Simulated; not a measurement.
Born–Oppenheimer molecular dynamics of BCl2FH2O (7 atoms, charge 0, multiplicity 1). It starts at the highest image of a converged band, a first-order saddle point between two minima.

These are results of RKS PBE0-D4/def2-SVPD, not measurements.

- ensemble: NVE (velocity Verlet)
- time step: 0.5 fs
- steps asked: 200
- starting velocities drawn for: 300 K
- seed: 7916

First frame:

```xyz
7
Properties=species:S:1:pos:R:3
B 0.061 -0.345 -0.097
F 0.019 0.109 1.495
Cl 1.565 0.274 -0.808
Cl -1.493 0.101 -0.863
O 0.117 -1.733 0.415
H -0.656 -2.254 0.169
H 0.028 -1.006 1.464
```

**Question.** What does the run give?

**Answer.** All steps were run.

```yaml
steps_done: 200
time_covered: 100 fs
mean_temperature_over_the_second_half: 1125 K
spread_of_the_potential_energy_over_the_second_half: 11.0 meV per atom
mean_potential_energy_of_the_second_half_above_the_start: -76.2 meV per atom
```

The conserved energy stayed within 0.099 meV per atom of its start (net change -0.017 meV per atom), so the integration is sound. The kinetic energy rose, since the run started high on the potential surface and went downhill. It ends in pieces (BCl2HO + FH), so much of that is their flight and rotation, not heat. A run of 0.1 ps of so small a system gives no equilibrium averages. The orbitals stay closed-shell, which can raise the energy where a bond breaks towards radicals; this wasn't checked here.

**Question.** What happens to the structure?

**Answer.** Between its relaxed ends the band would form F2–H7 and break B1–F2, O5–H7. These pairs go: F2–H7 1.11 → 0.94 Å, B1–F2 1.66 → 3.54 Å, O5–H7 1.28 → 4.37 Å. In the last frame they stand as after the step (other bonds may differ from the relaxed reactants and products). It ends as BCl2HO + FH. Pairs count as bonded within 1.25 times the sum of covalent radii (0.12 Å more for H–H). Another seed would give other details.

**Question.** How do temperature and energy run in time?

**Answer.** 
```csv
time (fs),T (K),potential energy less start (eV),conserved less start (meV/atom)
0.0,300,0.000,0.00
3.0,241,0.039,0.02
6.0,161,0.090,0.04
9.0,167,0.086,0.03
12.0,207,0.060,0.01
15.0,253,0.031,0.01
18.0,266,0.022,0.03
21.0,315,-0.010,-0.01
24.0,355,-0.035,0.06
27.0,451,-0.098,0.02
30.0,543,-0.157,-0.04
33.0,594,-0.190,0.03
36.0,681,-0.246,0.05
39.0,793,-0.319,-0.06
42.0,839,-0.348,-0.04
45.0,855,-0.359,0.06
48.0,952,-0.421,0.03
51.0,1097,-0.515,-0.05
54.0,1168,-0.561,-0.02
57.0,1166,-0.559,0.07
60.0,1190,-0.575,0.02
63.0,1209,-0.588,-0.08
66.0,1148,-0.549,-0.05
69.0,1002,-0.453,0.06
72.0,907,-0.392,0.02
75.0,913,-0.396,-0.05
78.0,960,-0.426,0.01
81.0,1021,-0.465,0.08
84.0,1116,-0.527,0.01
87.0,1234,-0.604,-0.08
90.0,1243,-0.610,-0.01
93.0,1216,-0.591,0.06
96.0,1275,-0.630,-0.03
99.0,1286,-0.638,-0.08
```

Time of the run: 6.7 min on 4 threads of Arm Neoverse V1, on a shared host, peak memory 0.38 GiB.
